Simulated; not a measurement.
Born–Oppenheimer molecular dynamics of Cl$_{2}$FGeH (5 atoms, charge 0, multiplicity 1). It goes on from the last frame of an earlier run, with new velocities.

Level of theory: RKS PBE/def2-SVP.

```
ensemble        : NVT, Langevin thermostat
time step       : 0.25 fs
steps asked     : 250
set temperature : 2000 K
friction        : 0.005 /fs
seed            : 654060
```

First frame:

```xyz
5
Properties=species:S:1:pos:R:3
Ge 0.016 0.022 -0.057
F 0.070 -0.059 1.746
Cl 2.029 0.010 -0.680
Cl -1.057 1.781 -0.778
H -0.723 -1.272 -0.451
```

Task: What does the run give?

Result: The run went to its last step.

* steps done: 250
* time covered: 62.5 fs
* mean temperature over the second half: 868 K
* spread of the potential energy over the second half: 13.1 meV per atom
* mean potential energy of the second half above the start: 138.4 meV per atom

The mean temperature of the second half is 57 % below the set value. A run of 0.062 ps of so small a system gives no equilibrium averages.

Task: What happens to the structure?

Result: The same pairs are bonded in the first frame and the last. Pairs count as bonded within 1.25 times the sum of covalent radii (0.12 Å more for H–H). The details hang on the random start.

Task: How do temperature and energy run in time?

Result: 
| time (fs) | T (K) | potential energy less start (eV) |
| --- | --- | --- |
| 0 | 1600 | 0.000 |
| 2 | 1655 | 0.000 |
| 4 | 1757 | 0.077 |
| 6 | 1655 | 0.190 |
| 8 | 1661 | 0.300 |
| 10 | 1620 | 0.397 |
| 12 | 1368 | 0.482 |
| 14 | 1190 | 0.526 |
| 16 | 1350 | 0.500 |
| 18 | 1487 | 0.390 |
| 20 | 1671 | 0.264 |
| 22 | 1599 | 0.233 |
| 24 | 1530 | 0.287 |
| 26 | 1371 | 0.370 |
| 28 | 1237 | 0.419 |
| 30 | 1027 | 0.469 |
| 32 | 798 | 0.594 |
| 34 | 665 | 0.711 |
| 36 | 685 | 0.707 |
| 38 | 771 | 0.725 |
| 40 | 706 | 0.798 |
| 42 | 703 | 0.820 |
| 44 | 819 | 0.780 |
| 46 | 1088 | 0.679 |
| 48 | 1126 | 0.649 |
| 50 | 1032 | 0.679 |
| 52 | 1029 | 0.625 |
| 54 | 894 | 0.632 |
| 56 | 841 | 0.706 |
| 58 | 814 | 0.713 |
| 60 | 948 | 0.629 |
| 62 | 976 | 0.612 |

Time of the run: 4.6 min on 2 threads of Arm Neoverse V1, with other jobs on the host, peak memory 0.12 GiB.
